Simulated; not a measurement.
Gas-phase electronic energies from the program, PBE0-D4/def2-TZVP geometries. CCSD(T)/CBS is the MP2 limit (def2-TZVPP, def2-QZVPP) plus CCSD(T) − MP2 in def2-TZVPP, frozen cores. This one scheme is used for every species. DFT in def2-TZVPP. For Ge outer-core shells are correlated without core-valence functions, which leaves a few kJ/mol of doubt a bond. Scalar relativity is left out up to krypton. One conformer a species, not always the lowest.

Reaction (cleavage of the Ge–B bond): `C[BH][GeH2][SiH3]` + H–F → `[F][GeH2][SiH3]` + `BC`

Problem. Is it downhill or uphill in electronic energy at CCSD(T)/CBS, and by how much? (Estimate.)

Solution. The calculation gave: Downhill: ΔE = -39.6 kJ/mol.

Problem. What do these levels give: PBE0-D4, ωB97M-V, B2PLYP, r2SCAN, CCSD(T)/def2-TZVPP, SCS-MP2/def2-QZVPP? (Estimate.)

Solution. The calculation gave: PBE0-D4 -38.1, ωB97M-V -54.0, B2PLYP -59.4, r2SCAN -50.8, CCSD(T)/def2-TZVPP -44.1, SCS-MP2/def2-QZVPP -54.9 kJ/mol.

Largest T1 diagnostic among the species: 0.012.

The D4 term adds +9.6 kJ/mol with B3LYP and +5.6 kJ/mol with PBE0; it sums over pairs of atoms, weighted by their polarisabilities, and B3LYP, whose exchange is more repulsive, gets the larger term. In def2-TZVPP, CCSD(T) changes the Hartree–Fock value by +42.5 kJ/mol (the triples alone add +4.3 kJ/mol) and MP2 changes it by +43.5 kJ/mol.

B3LYP here is the variant with VWN-RPA as its local correlation; programs differ in this.

Wall times of runs on species here (2 to 13 atoms): PBE0-D4/def2-TZVPP single point (4 runs), 0.15 to 4.1 s each on 2 to 4 threads; PBE0-D4/def2-TZVP vibrational analysis (3 runs), 1.2 to 82 s each on 2 threads. They ran on AMD EPYC 7R13 or Arm Neoverse V1 (where recorded). Some hosts were shared, and the program was a development build.
